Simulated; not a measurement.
Cartesian coordinates in Å:
```
O -0.8372 1.6412 1.2344
Si -0.2834 0.7915 -0.0537
F -0.8891 1.4961 -1.3715
Al 2.0187 -0.0627 -0.1391
C -1.0548 -0.9735 -0.0865
Cl 0.3782 -2.0070 -0.5167
H -1.6873 2.0815 1.1680
H 2.8472 -0.0030 -1.4917
H 2.7173 -0.4651 1.2296
H -1.8061 -1.1632 -0.8527
H -1.4036 -1.3357 0.8798
```

The species carries charge 0 and has multiplicity 1.

Task: List the PBE/def2-TZVPP orbital energies in eV. (Estimate.)

Result: The calculation gave: Occupied: -2740.33, -1780.66, -1506.32, -659.71, -510.59, -270.64, -250.85, -191.59, -191.38, -191.32, -138.22, -106.58, -95.02, -94.96, -94.90, -68.68, -68.48, -68.44, -29.40, -25.32, -22.31, -17.18, -14.12, -12.44, -11.73, -11.48, -11.07, -10.46, -10.22, -9.28, -8.78, -8.40, -8.24, -7.85, -6.90, -6.11. Lowest empty: -1.84, -1.43, -0.99, -0.18, 0.54, 1.01, 1.07, 1.43.
